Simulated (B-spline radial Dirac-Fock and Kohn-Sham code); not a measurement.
Compton profile of Pu

System: the free plutonium atom, [Rn] 5f6 7s1 7p1 (not the ground configuration).

The computed values come from a B-spline atomic structure program: the impulse approximation on relativistic Hartree-Fock (Dirac-Fock) wave functions, averaged over the configuration. pz is in atomic units of momentum; subshell profiles are per electron, for a selection of subshells; open shells are spread over both j values by their weights.

| pz | J total | J 5p1/2 | J 5p3/2 | J 5f5/2 | J 7p3/2 |
| --- | --- | --- | --- | --- | --- |
| 0 | 13.64 | 0.149 | 0.166 | 0.182 | 1.70 |
| 0.1 | 13.33 | 0.149 | 0.166 | 0.182 | 1.65 |
| 0.2 | 12.40 | 0.149 | 0.166 | 0.182 | 1.27 |
| 0.3 | 11.23 | 0.149 | 0.166 | 0.182 | 0.685 |
| 0.4 | 10.35 | 0.149 | 0.166 | 0.182 | 0.271 |
| 0.5 | 9.809 | 0.149 | 0.166 | 0.182 | 0.0891 |
| 0.6 | 9.429 | 0.149 | 0.165 | 0.182 | 0.0322 |
| 0.8 | 8.731 | 0.148 | 0.163 | 0.180 | 0.0194 |
| 1 | 7.989 | 0.146 | 0.160 | 0.175 | 0.0172 |
| 1.2 | 7.298 | 0.143 | 0.155 | 0.168 | 0.0116 |
| 1.4 | 6.723 | 0.138 | 0.148 | 0.158 | 0.00664 |
| 1.6 | 6.267 | 0.132 | 0.139 | 0.146 | 0.00347 |
| 1.8 | 5.896 | 0.125 | 0.129 | 0.133 | 0.00181 |
| 2 | 5.574 | 0.116 | 0.117 | 0.120 | 0.00109 |
| 2.5 | 4.838 | 0.0905 | 0.0839 | 0.0878 | 0.000771 |
| 3 | 4.136 | 0.0645 | 0.0543 | 0.0608 | 0.000717 |
| 4 | 3.040 | 0.0268 | 0.0202 | 0.0258 | 0.000313 |
| 5 | 2.437 | 0.0130 | 0.0126 | 0.00978 | 0.000101 |
| 7 | 1.809 | 0.0108 | 0.0106 | 0.00187 | 6.88e-05 |
| 10 | 1.123 | 0.00411 | 0.00264 | 0.00144 | 1.94e-05 |
| 15 | 0.5564 | 0.00111 | 0.00124 | 0.000681 | 7.28e-06 |
| 20 | 0.3194 | 0.000792 | 0.000581 | 0.000211 | 3.56e-06 |
| 30 | 0.1294 | 0.000102 | 9.01e-05 | 1.90e-05 | < 1e-6 |
| 40 | 0.06256 | 6.44e-05 | 8.03e-05 | 2.18e-06 | < 1e-6 |
| 60 | 0.02066 | 3.64e-05 | 2.64e-05 | < 1e-6 | < 1e-6 |
| 100 | 0.004956 | 5.35e-06 | 2.01e-06 | < 1e-6 | < 1e-6 |

J(0) = 13.64. The 7s1/2 subshell gives the largest part, 14 %.

Mean momentum ⟨p⟩ by subshell (a.u.): 1s1/2 116, 2s1/2 41.2, 2p1/2 53.4, 2p3/2 42.4, 3s1/2 20.4, 3p1/2 24.2, 3p3/2 20.9, 3d3/2 25.1, 3d5/2 24.2, 4s1/2 10.9, 4p1/2 12.3, 4p3/2 10.9, 4d3/2 12.3, 4d5/2 11.9, 4f5/2 13.0, 4f7/2 12.8, 5s1/2 5.47, 5p1/2 5.88, 5p3/2 5.25, 5d3/2 5.32, 5d5/2 5.13, 5f5/2 3.82, 5f7/2 3.70, 6s1/2 2.27, 6p1/2 2.30, 6p3/2 1.93, 7s1/2 0.583, 7p1/2 0.467, 7p3/2 0.415.
